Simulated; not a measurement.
The numbers below are computed, except where a source is named.
Species: Gd V. Configuration: [Xe] 4f6.

Code: a radial shooting solver on a logarithmic mesh with Libxc functionals. Model: scalar-relativistic Kohn-Sham, XLYP, spin-polarised, spherical densities, finite nucleus; open shells are filled with parallel spins first (spin-orbit coupling, left out, can overturn this in heavy ions); Fermi nuclear charge, rms radius 5.1569 fm.

Energy parts (eV):
part                      energy
total                 -306647.89
kinetic                329253.20
electron-nucleus      -745210.30
Hartree                116082.15
exchange-correlation    -6772.94

Orbitals (lengths in bohr, moments of r in powers of bohr; <r^-3> diverges for s and p1/2; r(max) is where P^2 peaks; r(90%) holds 90 % of the orbital's charge):
| orbital | occ. | eigenvalue (eV) | <r^-3> | r(90%) | r(max) |
|---|---|---|---|---|---|
| 1s up | 1 | -50150.17 | - | 0.0396 | 0.01392 |
| 1s down | 1 | -50150.17 | - | 0.0396 | 0.01392 |
| 2s up | 1 | -8319.276 | - | 0.144 | 0.07900 |
| 2s down | 1 | -8319.226 | - | 0.144 | 0.07900 |
| 2p up | 3 | -7409.175 | 11430 | 0.134 | 0.06394 |
| 2p down | 3 | -7409.140 | 11430 | 0.134 | 0.06394 |
| 3s up | 1 | -1881.754 | - | 0.359 | 0.2243 |
| 3s down | 1 | -1879.333 | - | 0.358 | 0.2242 |
| 3p up | 3 | -1599.770 | 2394 | 0.364 | 0.2201 |
| 3p down | 3 | -1597.361 | 2400 | 0.363 | 0.2200 |
| 3d up | 5 | -1226.951 | 322.9 | 0.345 | 0.1801 |
| 3d down | 5 | -1225.099 | 323.7 | 0.344 | 0.1800 |
| 4s up | 1 | -417.9241 | - | 0.792 | 0.5152 |
| 4s down | 1 | -412.2657 | - | 0.792 | 0.5151 |
| 4p up | 3 | -324.7406 | 538.8 | 0.848 | 0.5375 |
| 4p down | 3 | -319.1581 | 537.5 | 0.849 | 0.5373 |
| 4d up | 5 | -195.7450 | 61.15 | 0.948 | 0.5576 |
| 4d down | 5 | -190.2861 | 60.85 | 0.951 | 0.5575 |
| 4f up | 6 | -55.3048 | 8.865 | 1.32 | 0.5582 |
| 4f down | 0 | -50.3817 | 8.588 | 1.38 | 0.5608 |
| 5s up | 1 | -92.0013 | - | 1.84 | 1.173 |
| 5s down | 1 | -89.4299 | - | 1.86 | 1.184 |
| 5p up | 3 | -67.7754 | 85.57 | 2.12 | 1.311 |
| 5p down | 3 | -65.8572 | 81.11 | 2.15 | 1.328 |
| 5d up | 0 | -37.7899 | 6.170 | 2.91 | 1.675 |
| 5d down | 0 | -36.8532 | 5.726 | 2.97 | 1.711 |
| 6s up | 0 | -32.8306 | - | 3.97 | 2.707 |
| 6s down | 0 | -32.3855 | - | 4.01 | 2.741 |

The highest occupied level is 4f up at -55.305 eV. Summed over all electrons, <r^2> = 32.06 bohr^2, which gives a Langevin (diamagnetic) susceptibility term of -25.4 x 10^-6 cm^3/mol. The electron density at the nucleus is 6.587e+05 e/bohr^3 (large components only). Spin moment in Bohr magnetons: 6. The density falls to 0.001 e/bohr^3 at r = 3.11 bohr. The spin density at the nucleus is 0.81 e/bohr^3 (1s 0.01, 2s -0.92, 3s -14.91, 4s 2.84, 5s 13.79).

Cost: the calculation behind this took 0.21 s of wall time on one thread (processor not recorded).
